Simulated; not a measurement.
Consider the ligand exchange at the Si–O bond: `C[O][Zn][O][SiH3]` + `[NH2][GaH][SiH3]` → `[SiH3][NH][GaH][SiH3]` + `C[O][Zn][OH]`.

Calculated with an electronic-structure code (gas phase, PBE0-D4/def2-TZVP geometries, no zero-point term in ΔE). CBS: MP2 limit from def2 TZ/QZ plus the TZ coupled-cluster correction, frozen cores. Functionals use def2-TZVPP. B3LYP here is the variant with VWN-RPA as its local correlation; programs differ in this. For Ga outer-core shells are correlated without core-valence functions, which leaves a few kJ/mol of doubt a bond. Scalar relativity is left out up to krypton. One conformer a species, not always the lowest.

`C[O][Zn][O][SiH3]`:

```xyz
11

C     0.164   -1.577   -2.411
O     0.402   -1.812   -1.049
Zn    0.033   -0.703    0.267
O    -0.310    0.249    1.700
Si   -0.181    1.744    2.320
H     0.719   -0.711   -2.795
H    -0.899   -1.424   -2.637
H     0.497   -2.456   -2.973
H    -0.386    1.687    3.791
H    -1.200    2.662    1.736
H     1.162    2.339    2.052
```

`[NH2][GaH][SiH3]`:

Cartesian coordinates in Å:
```
N -0.548 -1.786 0.640
Ga -0.214 -0.025 0.933
Si 0.503 1.278 -0.954
H -0.853 -2.429 1.351
H -0.451 -2.237 -0.255
H -0.432 0.464 2.406
H -0.444 2.397 -1.221
H 0.596 0.456 -2.193
H 1.843 1.882 -0.708
```

`[SiH3][NH][GaH][SiH3]`:

Cartesian coordinates in Å:
```
Si -1.521 -1.881 0.814
N -0.601 -0.737 -0.092
Ga 0.492 0.602 0.533
Si 1.589 1.966 -1.117
H -2.982 -1.776 0.537
H -1.123 -3.286 0.515
H -1.279 -1.604 2.253
H -0.667 -0.806 -1.098
H 0.588 0.705 2.093
H 1.230 1.543 -2.500
H 1.206 3.397 -0.960
H 3.069 1.877 -0.978
```

`C[O][Zn][OH]`:

```xyz
8

C     1.421    0.504   -0.366
O     0.609   -0.636   -0.306
Zn   -1.034   -0.694    0.331
O    -2.633   -0.912    1.049
H     2.387    0.218   -0.796
H     1.619    0.940    0.623
H     1.000    1.294   -1.002
H    -3.369   -0.715    0.467
```

| level | ΔE (kJ/mol) |
| --- | --- |
| r2SCAN-D4 | 52.2 |
| B3LYP-D4 | 51.7 |
| B2PLYP | 55.3 |
| r2SCAN | 52.8 |
| PBE0 | 50.5 |
| B3LYP | 56.0 |
| SCS-MP2/def2-TZVPP | 55.1 |
| CCSD/def2-TZVPP | 55.6 |

Problem. What does CCSD(T)/CBS give? (Estimate.)

Solution. Computed: +52.5 kJ/mol. The listed levels differ from it by -0.3, -0.8, 2.8, 0.3, -2.0, 3.5, 2.6, 3.1 kJ/mol.

Largest T1 diagnostic among the species: 0.017.

From PBE to PBE0 (25 % exact exchange), in def2-TZVPP and without D4, ΔE moves by +5.3 kJ/mol. In def2-TZVPP, CCSD(T) changes the Hartree–Fock value by −18.2 kJ/mol (the triples alone add −2.8 kJ/mol) and MP2 by −19.5 kJ/mol.

Wall-clock times of runs on species here (8 to 12 atoms): PBE0-D4/def2-TZVPP single point (4 runs), 2.1 to 4.5 s each on 2 to 4 threads, plus one NVIDIA H100 GPU for one of the runs; r2SCAN-D4/def2-TZVPP single point (4 runs), 3.3 to 6.5 s each on 2 to 4 threads, plus one NVIDIA H100 GPU for one of the runs; PBE0-D4/def2-TZVP relaxation (4 runs), 19 to 98 s each on 2 to 4 threads, plus one NVIDIA H100 GPU for one of the runs; CCSD(T)/def2-TZVPP single point (2 runs), 94 s to 4.5 min each on 2 to 4 threads. They ran on various AMD EPYC and Arm Neoverse processors. The hosts and some GPUs were shared with other jobs. The program was a development build.
